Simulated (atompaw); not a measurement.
Before and after: PAW (atompaw) potential for Pu (Z = 94)

* Element: plutonium
* Generator: atompaw 4.2.0.5
* Type: PAW
* Functional: PBE
* Relativity: scalar-relativistic
* Frozen core: [Xe] 4f14 5d10
* Valence charge: 16
* Reference configuration: 5f5 6s2 6p6 6d1 7s2 7p0
* Partial waves: 6s (bound): rc 2.45 bohr; 7s (bound): rc 3.00 bohr; 6p (bound): rc 2.60 bohr; 7p (bound, empty): rc 3.00 bohr; 6d (bound): rc 3.00 bohr; 6d channel at 1.3 Ry: rc 2.75 bohr; 5f (bound): rc 1.65 bohr; 5f channel at 1.55 Ry: rc 3.00 bohr
* Local potential: troulliermartins scheme with l = 4 at 0 Ry, radius 2.15 bohr
* Core correction: smooth core density matched at 1.95 bohr
* Augmentation charge: besselshape compensation charge, radius 2.20 bohr; PAW radius 3.00 bohr; waves and projectors: custom polynom gramschmidtortho

Change: wave 5f (bound): rc 1.65 bohr becomes 5f (bound): rc 1.52 bohr.

Cutoffs: the cutoffs (Ry, on a coarse ladder) from which the occupation-weighted sum of valence levels, in a spherical-Bessel basis at the reference potential, stays within 10 and 1 mRy of its value at 400 Ry; they do not see the model core or the augmentation charge, which bear on the density cutoff.

Problem. What does the change do?

Solution. The potential gets harder (70 Ry and 110 Ry → 80 Ry and 120 Ry); both files keep a bound ghost (d).

```csv
quantity,base,changed
"cutoff, loose",70 Ry,80 Ry
"cutoff, tight",110 Ry,120 Ry
loose cutoff by channel (10 mRy a level),"s 8 Ry, p 10 Ry, d 8 Ry, f 40 Ry","s 8 Ry, p 10 Ry, d 8 Ry, f 50 Ry"
bound ghosts,d,d
s: phases at 3.01 bohr within 0.05 rad from the reference energy up to (Ry; the scan ends near 5),-0.0,-0.0
p: phases at 3.01 bohr within 0.05 rad from the reference energy up to (Ry; the scan ends near 5),0.8,0.8
d: phases at 3.01 bohr within 0.05 rad from the reference energy up to (Ry; the scan ends near 5),3.0,3.0
f: phases at 3.01 bohr within 0.05 rad from the reference energy up to (Ry; the scan ends near 5),to the end of the scan,4.6
lowest overlap eigenvalue by channel,"s 0.50, p 0.72, d 0.97, f 0.61","s 0.50, p 0.72, d 0.97, f 0.57"
```

 A true bound ghost makes a file unfit for plane-wave use even where its test errors are small: the radial tests pick states by their node count and pass the ghost by. The cutoffs see the waves, projectors and local potential, not the compensation charge or the core.

The phases are scanned on a grid, which can step over a narrow ghost, so a range of agreement may be shorter than given.

Two timed runs behind this took 11 s of wall time each, on one thread (processor not recorded).
